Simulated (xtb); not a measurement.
Species: CHGeNO, SMILES `N#[C][Ge][OH]` (charge 0, multiplicity 1).

Give a relaxed geometry from GFN2-xTB in xtb.

Several could match; the one computed here: the end point of this relaxation (other conformers can exist; outside a Z-matrix the atoms follow the SMILES, hydrogens last).
Cartesian coordinates (Å) in one orientation:
```xyz
5

N      2.265    -0.216    -0.389
C      1.246     0.247    -0.118
Ge    -0.510     1.153     0.385
O     -1.591    -0.156    -0.012
H     -1.410    -1.028    -0.362
```
